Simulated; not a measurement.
Question: These are the eigenvalues of the occupied orbitals of an atom or ion with whole-number occupations (eV). Calculated with a radial shooting solver on a logarithmic mesh with Libxc functionals: Dirac Kohn-Sham, BP86, spin-unpolarised, spherical densities, finite nucleus; Fermi nuclear charge, rms radius of each element as measured or else 0.836 A^(1/3) + 0.57 fm.

orbital  eigenvalue
1s1/2     -121881.3
2s1/2     -22949.93
2p1/2     -22174.39
2p3/2     -17912.22
3s1/2     -5832.489
3p1/2     -5472.971
3p3/2     -4485.448
3d3/2     -3909.753
3d5/2     -3711.761
4s1/2     -1503.374
4p1/2     -1339.019
4p3/2     -1078.790
4d3/2     -815.5586
4d5/2     -768.0123
4f5/2     -421.7926
4f7/2     -409.1704
5s1/2     -335.2897
5p1/2     -270.2166
5p3/2     -207.0145
5d3/2     -111.2625
5d5/2     -101.8630
6s1/2      -48.7847
6p1/2      -30.0357
6p3/2      -20.1709
7s1/2       -4.0236
5f5/2       -2.6043
5f7/2       -1.5936

Which element is it, and in what charge state? The configuration may be excited. Open shells, if any, are shared by 2j + 1.

Answer: Z = 94, plutonium, charge 0: Pu in [Rn] 5f6 7s2. The list shows which subshells hold electrons but not how many an open one holds; the 1s level, -4479.1 hartree, gives Z - s = 94.6 by -(Z - s)^2/2, which with screening and relativity narrows Z to a few neighbours, and the depths of the outer levels then fix element, charge and occupations together.

Timing: the run behind this took 0.27 s on one thread (processor not recorded).
